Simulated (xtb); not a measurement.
silole (C4H6Si), singlet, geometry from GFN2-xTB, atoms displaced at random by about 0.06 Å a coordinate; GFN2-xTB in xtb 6.7.1.

Starting point, a job that works:

Input for xtb:
```
$ xtb mol.xyz --gfn 2 --chrg 0 --uhf 0 --opt --json

# file mol.xyz
11

C     -1.15114590     0.76260063    -0.46927966
C     -0.04494009     1.31434250    -0.35870597
Si     1.28724161    -0.05214366     0.24570175
C     -0.24206985    -1.33028560     0.14257957
C     -1.38476664    -0.55829857    -0.10339624
H     -2.06147993     1.32283914    -0.62861162
H      0.26853591     2.45159717    -0.54018626
H      1.71347855     0.08367481     1.48290955
H      2.14562397    -0.46373434    -0.80918097
H     -0.20380993    -2.31303470     0.52085359
H     -2.47974958    -1.13043196    -0.20966631
```

It converges to -13.27578 Eh.

Edit:
```diff
-$ xtb mol.xyz --gfn 2 --chrg 0 --uhf 0 --opt --json
+$ xtb mol.xyz --gfn 2 --chrg 0 --uhf 0 --opt --cycles 2 --json
```

Question: Predict the outcome of the edited job.

Answer: --cycles 2 stops the optimiser early. The run doesn't converge: `*** FAILED TO CONVERGE GEOMETRY OPTIMIZATION IN 2 ITERATIONS ***`.

Edit:
```diff
-$ xtb mol.xyz --gfn 2 --chrg 0 --uhf 0 --opt --json
+$ xtb mol.xyz --gfn 2 --chrg 0 --uhf 0 --opt --gnf2 --json
```

Question: What does the program do after this edit?

Answer: An option is misspelt. The program ignores the option; the run is otherwise unchanged.

Edit:
```diff
-$ xtb mol.xyz --gfn 2 --chrg 0 --uhf 0 --opt --json
+$ xtb mol.xyz --gfn 3 --chrg 0 --uhf 0 --opt --json
```

Question: Predict the outcome of the edited job.

Answer: --gfn 3 names no method. The program accepts it and gives the same energy as the correct input, -13.27578 Eh, so here the slip does no harm.
